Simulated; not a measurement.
Problem. The table gives one normalised radial function P(r) = r R(r) of Ts in [Rn] 5f14 6d10 7s2 7p5 (r in bohr). All-electron calculation, scalar-relativistic Kohn-Sham, TASK exchange with Perdew-Wang LDA correlation, spin-polarised, spherical densities, finite nucleus; open shells are filled with parallel spins first (spin-orbit coupling, left out, can overturn this in heavy ions); meta-GGA in the generalised Kohn-Sham scheme; Fermi nuclear charge, rms radius 6.13 fm (estimated from 0.836 A^(1/3) + 0.57 fm). Program: a radial shooting solver on a logarithmic mesh with Libxc functionals.

r         P
0.001785   0.0194
0.002862   0.0382
0.004625   0.0736
0.007415   0.1321
0.01189    0.2116
0.01921    0.2709
0.0308     0.1921
0.04938   -0.1179
0.0798    -0.3618
0.1279     0.0936
0.2051     0.4588
0.3315    -0.4987
0.5314    -0.2132
0.852      1.1415
1.377      0.7544
2.207      0.1210
3.539      0.0048
5.719      0.0000
9.169      0.0000

Which n and l does it have? It may be an empty orbital.

Solution. n = 6, l = 1: the number of nodes gives n - l - 1 = 4, the rise at small r (about r^(l+1), flatter next to the nucleus through relativity) gives l, and the extent must fit the shell. The curve is that of 6p down; the table hardly tells the two spins apart. 6p down: eigenvalue -107.19 eV, 4 radial nodes at r = 0.0425, 0.120, 0.268, 0.567 bohr, <r> = 1.03 bohr, 90 % of the charge inside 1.45 bohr.

The run behind this needed 0.34 s of wall time on one thread (processor not recorded).
